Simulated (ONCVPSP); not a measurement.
**Building the ONCV potential for aluminium (LDA (Perdew-Wang 92), scalar-relativistic).**

ONCVPSP 4.0.1 input, shortened (lines: element, Z, core and valence counts, functional; n l f; lmax; l rc ep ncon nbas qcut; lloc lpopt rc5 dvloc0; l nproj debl; icmod fcfact rcfact), LDA (Perdew-Wang 92), scalar-relativistic:

```
  Al 13.00    3    2  -001012      upf
    1    0    2.00
    2    0    2.00
    2    1    6.00
    3    0    2.00
    3    1    1.00
    2
    0    2.25    0.00    4    8    3.10
    1    1.95    0.00    4    8    3.90
    2    1.85    0.03    4    9    6.20
    4    4    1.30   -1.00
    0    2    1.10
    1    2    2.50
    2    3    3.40
    0    0.00    0.00
```

What the tests gave:

* Cutoffs needed: 4.8 Ha and 26 Ha (the cutoffs (Ha) at which the residual kinetic energy of the hardest occupied pseudo-wave falls to 1 and 0.1 mHa per electron) The cutoffs count occupied waves only; projector 3 of the d channel, the hardest unoccupied one, needs 38 Ha at the loose tolerance.
* Ghost test: no bound ghost flagged; GHOST(+) flagged for s at 92.9 eV
* Largest excitation error: +78 meV (all-electron minus pseudo) for 3s1 3p0, out of 4 test configurations

Generation and tests took about 3.5 s on one core of a shared server CPU.
